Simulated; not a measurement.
Trend from Ti+ to Rf+: ionisation energy by Delta-SCF between NIST ground configurations, and size. Calculated with a radial shooting solver on a logarithmic mesh with Libxc functionals: scalar-relativistic Kohn-Sham, PBEsol, spin-polarised, spherical densities, finite nucleus; open shells are filled with parallel spins first (spin-orbit coupling, left out, can overturn this in heavy ions); Fermi nuclear charge, rms radius of each element as measured or else 0.836 A^(1/3) + 0.57 fm.

| species | configuration | IE (eV) | NIST (eV) | kind | -e(HOMO) (eV) | outermost | <r> outermost (bohr) |
|---|---|---|---|---|---|---|---|
| Ti+ | [Ar] 3d2 4s1 | 14.025 | 13.576 | exp. | 10.978 (4s) | 4s | 3.11 |
| Zr+ | [Kr] 4d2 5s1 | 13.483 | 13.130 | exp. | 10.595 (5s) | 5s | 3.34 |
| Hf+ | [Xe] 4f14 5d1 6s2 | 15.004 | 14.61 | theory | 11.036 (5d) | 6s | 3.13 |
| Rf+ | [Rn] 5f14 6d1 7s2 | 13.929 | 14.35 | theory | 9.729 (6d) | 7s | 3.04 |

Reference values: NIST Atomic Spectra Database (exp. = measured, semi-emp. = semi-empirical, theory = theoretical value adopted there). Open shells are spherical and high-spin; term and fine-structure splittings are not resolved. Spin-orbit splitting is averaged out at the scalar-relativistic level.

Timing: 8 timed runs behind this took 0.13 to 0.4 s of wall time each (median 0.24 s), on one thread (processor not recorded).
